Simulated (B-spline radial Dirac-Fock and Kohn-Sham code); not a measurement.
## Relativistic shifts of the levels of Pu²²⁺

System: Pu²²⁺ in the configuration [Xe] 4f14 5d4.

Both columns are ΔSCF binding energies of the configuration average from a radial B-spline solver: non-relativistic Hartree-Fock with a point nucleus, and Dirac-Fock with a finite nucleus and the Coulomb interaction alone, averaged over the two j levels with weights 2j+1.

```csv
shell,Hartree-Fock (eV),Dirac-Fock (eV),shift (eV),shift (%)
1s,106183.7,123111.0,+16927.32,+15.94
2s,19065.6,23758.6,+4693.00,+24.62
2p,18450.1,20072.6,+1622.49,+8.79
3s,5276.1,6491.4,+1215.35,+23.04
3p,4974.9,5444.1,+469.19,+9.43
3d,4418.3,4391.4,-26.91,-0.61
4s,1748.1,2085.8,+337.76,+19.32
4p,1606.6,1733.0,+126.43,+7.87
4d,1343.9,1335.4,-8.52,-0.63
4f,980.2,941.9,-38.34,-3.91
5s,739.2,835.1,+95.91,+12.97
5p,675.6,710.0,+34.41,+5.09
5d,570.5,567.7,-2.75,-0.48
```

Relativity binds 1s, 2s, 2p, 3s, 3p, 4s, 4p, 5s, 5p more strongly, among those listed most of all 2s in relative terms, and 3d, 4d, 4f, 5d more weakly, because the contracted s and p shells screen the nucleus better.

Values without a named source are computed, but for edge energies of neutral atoms, which are taken from tables.
